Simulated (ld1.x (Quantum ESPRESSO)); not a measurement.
## Building the ultrasoft potential for Md (Z = 101) (PBE, scalar-relativistic).

ld1.x (Quantum ESPRESSO) 7.5 was run on this input:

```
&input
   title='Md', zed=101., rel=1, dft='PBE', iswitch=3,
   config='[Rn] 5f13 6d0 7s0 7p0',
   nld=4, rlderiv=3.70, eminld=-5.0, emaxld=5.0, deld=0.02
 /
 &inputp
   pseudotype=3, tm=.true., lloc=-1, rcloc=3.00,
   nlcc=.false.,
   file_pseudopw='Md.UPF', file_wfcaegen='ae.wfc', file_wfcncgen='nc.wfc', file_beta='beta', file_chi='chi', file_wfcusgen='us.wfc'
 /
8
7S  1  0   0.00   0.00  3.05  3.40  0.0
7S  1  0   0.00  -0.80  3.05  3.40  0.0
6P  2  1   6.00   0.00  2.35  2.80  0.0
7P  3  1   0.00   0.00  2.35  2.80  0.0
6D  3  2   0.00   0.00  2.50  3.30  0.0
6D  3  2   0.00   4.15  2.50  3.30  0.0
5F  4  3  13.00   0.00  1.05  1.15  0.0
5F  4  3   0.00   2.80  1.05  1.15  0.0
 &test
   configts(1)='5f13 6p6 6d0 7s0 7p0'
 /
```

Command:

```bash
ld1.x < Md.in > Md.out
```

The program printed (shortened: banner, matrices, multipoles, cross overlaps and the repeated all-electron block are left out):

```
Program LD1 v.7.5
     --------------------------- All-electron run ----------------------------

     Md
     scalar relativistic calculation

     atomic number is101.00
     dft =PBE   lsd =0 sic =0 latt =0  beta=0.20 tr2=1.0E-14
     Exchange-correlation= PBE
                           (   1   4   3   4   0   0   0)
     mesh =1299 r(mesh) = 100.47204 a.u. xmin = -7.00 dx = 0.01250
     1 Ry =  13.60569312 eV, c = 137.03599908

     n l     nl                  e(Ry)          e(Ha)          e(eV)
     1 0     1S 1( 2.00)    -10782.8094     -5391.4047   -146707.5958
     2 0     2S 1( 2.00)     -2092.8874     -1046.4437    -28475.1837
     2 1     2P 1( 6.00)     -1669.1040      -834.5520    -22709.3175
     3 0     3S 1( 2.00)      -544.2450      -272.1225     -7404.8302
     3 1     3P 1( 6.00)      -429.2406      -214.6203     -5840.1162
     4 0     4S 1( 2.00)      -146.5499       -73.2750     -1993.9134
     4 1     4P 1( 6.00)      -109.2044       -54.6022     -1485.8014
     3 2     3D 1(10.00)      -344.7350      -172.3675     -4690.3581
     5 0     5S 1( 2.00)       -34.5571       -17.2785      -470.1731
     5 1     5P 1( 6.00)       -22.5685       -11.2842      -307.0599
     4 2     4D 1(10.00)       -76.9987       -38.4993     -1047.6200
     6 0     6S 1( 2.00)        -5.6632        -2.8316       -77.0511
     5 2     5D 1(10.00)       -11.4960        -5.7480      -156.4117
     4 3     4F 1(14.00)       -44.6375       -22.3187      -607.3237
     6 1     6P 1( 6.00)        -2.9548        -1.4774       -40.2015
     5 3     5F 1(13.00)        -1.4935        -0.7468       -20.3206
     6 2     6D 1( 0.00)        -0.9529        -0.4764       -12.9643
     7 0     7S 1( 0.00)        -1.1731        -0.5866       -15.9614
     7 1     7P 1( 0.00)        -0.7400        -0.3700       -10.0684

     final scf error:  4.9E-15 reached in  30 iterations

     Etot =  -71306.563293 Ry,  -35653.281647 Ha, -970175.217824 eV

     Ekin =   88186.089540 Ry,   44093.044770 Ha, 1199832.872001 eV
     Encl = -184435.434749 Ry,  -92217.717374 Ha,-2509371.926195 eV
     Eh   =   26065.171340 Ry,   13032.585670 Ha,  354634.722447 eV
     Exc  =   -1122.389425 Ry,    -561.194712 Ha,  -15270.886077 eV

     normalization and overlap integrals

     s(1S/1S) =  1.000000  <r> =   0.0118  <r2> =    0.0002  r(max) =   0.0067
     s(2S/2S) =  1.000000  <r> =   0.0494  <r2> =    0.0029  r(max) =   0.0412
     s(2P/2P) =  1.000000  <r> =   0.0475  <r2> =    0.0028  r(max) =   0.0368
     s(3S/3S) =  1.000000  <r> =   0.1278  <r2> =    0.0188  r(max) =   0.1176
     s(3P/3P) =  1.000000  <r> =   0.1346  <r2> =    0.0211  r(max) =   0.1237
     s(4S/4S) =  1.000000  <r> =   0.2743  <r2> =    0.0849  r(max) =   0.2618
     s(4P/4P) =  1.000000  <r> =   0.3003  <r2> =    0.1023  r(max) =   0.2858
     s(3D/3D) =  1.000000  <r> =   0.1231  <r2> =    0.0177  r(max) =   0.1013
     s(5S/5S) =  1.000000  <r> =   0.5552  <r2> =    0.3446  r(max) =   0.5339
     s(5P/5P) =  1.000000  <r> =   0.6321  <r2> =    0.4485  r(max) =   0.5974
     s(4D/4D) =  1.000000  <r> =   0.3102  <r2> =    0.1105  r(max) =   0.2893
     s(6S/6S) =  1.000000  <r> =   1.2263  <r2> =    1.6823  r(max) =   1.1161
     s(5D/5D) =  1.000000  <r> =   0.7295  <r2> =    0.6045  r(max) =   0.6686
     s(4F/4F) =  1.000000  <r> =   0.2995  <r2> =    0.1041  r(max) =   0.2460
     s(6P/6P) =  1.000000  <r> =   1.5732  <r2> =    2.7930  r(max) =   1.3804
     s(5F/5F) =  1.000000  <r> =   1.0769  <r2> =    1.4345  r(max) =   0.8064
     s(6D/6D) =  1.000000  <r> =   2.6421  <r2> =    8.1064  r(max) =   2.0852
     s(7S/7S) =  1.000000  <r> =   3.1719  <r2> =   11.2127  r(max) =   2.8502
     s(7P/7P) =  1.000000  <r> =   4.2065  <r2> =   19.7536  r(max) =   3.7995

     ------------------------ End of All-electron run ------------------------

     --------------------- Generating US pseudopotential ---------------------

      Generating local potential from pseudized AE potential:
      Matching radius rcloc =   3.0000

      Local pseudo, rcloc= 3.034 Estimated cut-off energy=     2.47 Ry

      Wfc   7S  rcut= 3.034  Using Troullier-Martins method
      Wfc-us  7S rcutus= 3.438  Estimated cut-off energy=     4.10 Ry

      Wfc   7S  rcut= 3.034  Using Troullier-Martins method
      Wfc-us  7S rcutus= 3.438  Estimated cut-off energy=     4.94 Ry

      Wfc   6P  rcut= 2.363  Using Troullier-Martins method
      Wfc-us  6P rcutus= 2.815  Estimated cut-off energy=    11.08 Ry

      Wfc   7P  rcut= 2.363  Using Troullier-Martins method
      Wfc-us  7P rcutus= 2.815  Estimated cut-off energy=    20.87 Ry

      Wfc   6D  rcut= 2.484  Using Troullier-Martins method
      Wfc-us  6D rcutus= 3.270  Estimated cut-off energy=    10.89 Ry

      Wfc   6D  rcut= 2.484  Using Troullier-Martins method
      Wfc-us  6D rcutus= 3.270  Estimated cut-off energy=    15.77 Ry

      Wfc   5F  rcut= 1.062  Using Troullier-Martins method
      Wfc-us  5F rcutus= 1.144  Estimated cut-off energy=   119.84 Ry

      Wfc   5F  rcut= 1.062  Using Troullier-Martins method
      Wfc-us  5F rcutus= 1.144  Estimated cut-off energy=   152.58 Ry

     ------------------- End of pseudopotential generation -------------------

     Computing logarithmic derivative in   3.68271
     Computing logarithmic derivative in   3.68271
     Computing the partial wave expansion
     R is outside the sphere for l=    0 j= 0.00
     R is outside the sphere for l=    0 j= 0.00
     R is outside the sphere for l=    1 j= 0.00
     R is outside the sphere for l=    1 j= 0.00
     R is outside the sphere for l=    2 j= 0.00
     R is outside the sphere for l=    2 j= 0.00
     R is outside the sphere for l=    3 j= 0.00
     R is outside the sphere for l=    3 j= 0.00

     ---------------------- Testing the pseudopotential ----------------------

     Md
     scalar relativistic calculation

     atomic number is101.00   valence charge is 21.00
     dft =PBE   lsd =0 sic =0 latt =0  beta=0.20 tr2=1.0E-14
     mesh =1299 r(mesh) = 100.47204 xmin = -7.00 dx = 0.01250

     n l     nl             e AE (Ry)        e PS (Ry)    De AE-PS (Ry)
     4 3     5F   1(13.00)       -1.49354       -1.49354        0.00000
     2 1     6P   1( 6.00)       -2.95476       -2.95476       -0.00000
     3 2     6D   1( 0.00)       -0.95286       -0.95286        0.00000
     1 0     7S   1( 0.00)       -1.17314       -1.17314        0.00000
     3 1     7P   1( 0.00)       -0.74001       -0.63661       -0.10340  !

     eps = 3.1E-15  iter =  3

     Etot =  -71306.563293 Ry,  -35653.281647 Ha, -970175.217824 eV
     Etotps =  -294.760815 Ry,    -147.380408 Ha,   -4010.425195 eV

     Ekin =     193.220520 Ry,      96.610260 Ha,    2628.899099 eV
     Encl =    -571.392306 Ry,    -285.696153 Ha,   -7774.188367 eV
     Ehrt =     266.354808 Ry,     133.177404 Ha,    3623.941777 eV
     Ecxc =     -28.778603 Ry,     -14.389302 Ha,    -391.552842 eV
     Epseu=    -154.165234 Ry,     -77.082617 Ha,   -2097.524861 eV

     ---------------------- End of pseudopotential test ----------------------
```

Generation and configuration tests took about 1.5 s on one core of a shared server CPU.

Transferability test of the new file with ld1.x, input:

```
&input
   title='Md', zed=101., rel=1, dft='PBE', iswitch=2,
   config='[Rn] 5f13 6d0 7s0 7p0'
 /
 &test
   file_pseudo='Md.UPF', nconf=8,
   configts(1)='5f13 6p6 6d0 7s0 7p0',
   configts(2)='5f13 6p6 6d0 7s2 7p0',
   configts(3)='5f13 6p6 6d0 7s1 7p0',
   configts(4)='5f12 6p6 6d0 7s0 7p0',
   configts(5)='5f13 6p6 6d0 7s1 7p1',
   configts(6)='5f13 6p6 6d0.5 7s1.5 7p0',
   configts(7)='5f13 6p6 6d0 7s0 7p1',
   configts(8)='5f12 6p6 6d1 7s1 7p0'
 /
```

```bash
ld1.x < Md.test.in > Md.test.out
```

Pseudopotential blocks of its output, shortened (energy terms left out):

```
     ---------------------- Testing the pseudopotential ----------------------

     n l     nl             e AE (Ry)        e PS (Ry)    De AE-PS (Ry)
     4 3     5F   1(13.00)       -1.49354       -1.49354        0.00000
     2 1     6P   1( 6.00)       -2.95476       -2.95476       -0.00000
     3 2     6D   1( 0.00)       -0.95286       -0.95286        0.00000
     1 0     7S   1( 0.00)       -1.17314       -1.17314        0.00000
     3 1     7P   1( 0.00)       -0.74001       -0.63661       -0.10340  !

     eps = 3.0E-15  iter =  3

     Etot =  -71306.563293 Ry,  -35653.281647 Ha, -970175.217824 eV
     Etotps =  -294.760815 Ry,    -147.380408 Ha,   -4010.425194 eV

     ---------------------- End of pseudopotential test ----------------------
```

The test run then stopped with an error in chargeps: “negative rho”.
